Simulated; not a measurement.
Reactions of C₂H₆ClNSi, SMILES `C[SiH2]C(=N)Cl`.

Calculated with an electronic-structure code (gas phase, PBE0-D4/def2-TZVP geometries, no zero-point term in ΔE). CCSD(T)/CBS adds triple-zeta CCSD(T) − MP2 to the extrapolated MP2 energy (def2 sets, frozen cores). This one scheme is used for every species. Functionals use def2-TZVPP. For Br outer-core shells are correlated without core-valence functions, which leaves a few kJ/mol of doubt a bond. Scalar relativity is left out up to krypton. Each species was taken in one conformer, which may not be the lowest.

```json
{"reaction": "`C[SiH2]C(=N)Cl` + `[NH2][AlH][Br]` → `[CH3][Al]([NH2])[Br]` + `N=C([SiH3])Cl`", "CCSD/CBS(def2) (kJ/mol)": "2", "B2PLYP (kJ/mol)": "0"}
{"reaction": "`C[SiH2]C(=N)Cl` + H₂O → `C[SiH2]C(=N)O` + HCl", "CCSD/CBS(def2) (kJ/mol)": "-15", "B2PLYP (kJ/mol)": "-18"}
{"reaction": "`C[SiH2]C(=N)Cl` + `N=CF` → `C[SiH2]/N=C/F` + `N=CCl`", "CCSD/CBS(def2) (kJ/mol)": "-42", "B2PLYP (kJ/mol)": "-44"}
{"reaction": "`C[SiH2]C(=N)Cl` + `CC(=O)O` → `C[SiH2]OC(C)=O` + `N=CCl`", "CCSD/CBS(def2) (kJ/mol)": "-77", "B2PLYP (kJ/mol)": "-74"}
{"reaction": "`C[SiH2]C(=N)Cl` + H₂O → `C[SiH2]O` + `N=CCl`", "CCSD/CBS(def2) (kJ/mol)": "-78", "B2PLYP (kJ/mol)": "-82"}
{"reaction": "`C[SiH2]C(=N)Cl` + `BOC#N` → `C[SiH2]C#N` + `BOC(=N)Cl`", "CCSD/CBS(def2) (kJ/mol)": "-82", "B2PLYP (kJ/mol)": "-79"}
{"reaction": "`C[SiH2]C(=N)Cl` + H₂O → `N=C(Cl)[SiH2]O` + CH₄", "CCSD/CBS(def2) (kJ/mol)": "-98", "B2PLYP (kJ/mol)": "-105"}
{"reaction": "`C[SiH2]C(=N)Cl` + `N[SiH3]` → `C[SiH2]N[SiH3]` + `N=CCl`", "CCSD/CBS(def2) (kJ/mol)": "-49", "B2PLYP (kJ/mol)": "-45"}
{"reaction": "`C[SiH2]C(=N)Cl` + H₂ → `C[SiH2]C=N` + HCl", "CCSD/CBS(def2) (kJ/mol)": "-41", "B2PLYP (kJ/mol)": "-32"}
{"reaction": "`C[SiH2]C(=N)Cl` → `N=CCl` + `C[SiH]`", "CCSD/CBS(def2) (kJ/mol)": "244", "B2PLYP (kJ/mol)": "243"}
```

Q: Give the CCSD(T)/CBS values in the same order. (Best estimate.)

A: the program gave: 1, -12, -39, -73, -73, -81, -96, -46, -33, 250 kJ/mol.

Largest T1 diagnostic: 0.016, for `BOC#N`.

Wall times of runs on species here (2 to 14 atoms): PBE0-D4/def2-TZVPP single point (23 runs), 0.05 to 8.6 s each on 2 to 4 threads, plus one NVIDIA H100 GPU for one of the runs; PBE0-D4/def2-TZVP vibrational analysis (22 runs), 0.15 s to 4.1 min each on 2 to 4 threads. They ran on various AMD EPYC, Arm Neoverse and Intel Xeon processors (where recorded). Some hosts and some GPUs were shared, and the program was a development build.
